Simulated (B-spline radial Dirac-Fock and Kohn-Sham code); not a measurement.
## X-ray scattering factor of No⁴²⁺

System: the No⁴²⁺ ion, 1s2 2s2 2p6 3s2 3p6 3d10 4s2 4p6 4d10 4f14.

The computed values come from a B-spline atomic structure program: relativistic Hartree-Fock (Dirac-Fock) wave functions, averaged over the configuration. f₀ is the Fourier transform of the spherical electron density, S the Waller-Hartree incoherent function, and s = sin θ/λ.

| s (Å⁻¹) | f₀ | S |
| --- | --- | --- |
| 0 | 60.000 | 0.000 |
| 0.05 | 59.938 | 0.043 |
| 0.1 | 59.754 | 0.171 |
| 0.15 | 59.448 | 0.382 |
| 0.2 | 59.023 | 0.674 |
| 0.25 | 58.484 | 1.043 |
| 0.3 | 57.834 | 1.486 |
| 0.35 | 57.080 | 1.997 |
| 0.4 | 56.227 | 2.570 |
| 0.45 | 55.282 | 3.199 |
| 0.5 | 54.254 | 3.878 |
| 0.6 | 51.979 | 5.360 |
| 0.7 | 49.469 | 6.962 |
| 0.8 | 46.797 | 8.637 |
| 0.9 | 44.032 | 10.342 |
| 1 | 41.241 | 12.040 |
| 1.1 | 38.482 | 13.707 |
| 1.2 | 35.807 | 15.325 |
| 1.4 | 30.866 | 18.374 |
| 1.6 | 26.633 | 21.166 |
| 1.8 | 23.180 | 23.733 |
| 2 | 20.468 | 26.117 |
| 2.5 | 16.167 | 31.473 |
| 3 | 13.810 | 36.034 |
| 3.5 | 12.065 | 39.739 |
| 4 | 10.469 | 42.646 |
| 5 | 7.764 | 46.790 |
| 6 | 6.060 | 49.651 |

f₀ starts at the number of electrons, 60, and has fallen to half at s ≈ 1.44 Å⁻¹. The sum of ⟨r²⟩ over the electrons is 3.352 bohr².
